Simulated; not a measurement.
Task: Name a neutral molecule of C, S and H with HOMO–LUMO gap (PBE0/def2-TZVPP) between 6.40 and 6.70 eV and LUMO energy (ωB97M-V/def2-TZVPP) between 1.85 and 2.15 eV (PBE0-D4/def2-TZVP geometry).

Result: `CCCSSCCC` (6.62 eV, 2.00 eV); `C1CSCS1` (6.50 eV, 2.04 eV); `CCSSCC` (6.64 eV, 2.04 eV); `CCCCSSCCCC` (6.44 eV, 1.86 eV). Other molecules can fit too; these were computed, each in one conformer that needn't be the lowest.

Wall times of runs on species here: PBE0-D4/def2-TZVP vibrational analysis (2 runs), 2.4 to 2.9 min each. They ran on 2 to 4 threads of AMD EPYC 7R13 or Arm Neoverse V1, plus one NVIDIA H100 GPU for one of the runs. Shared hosts and GPUs; development build.
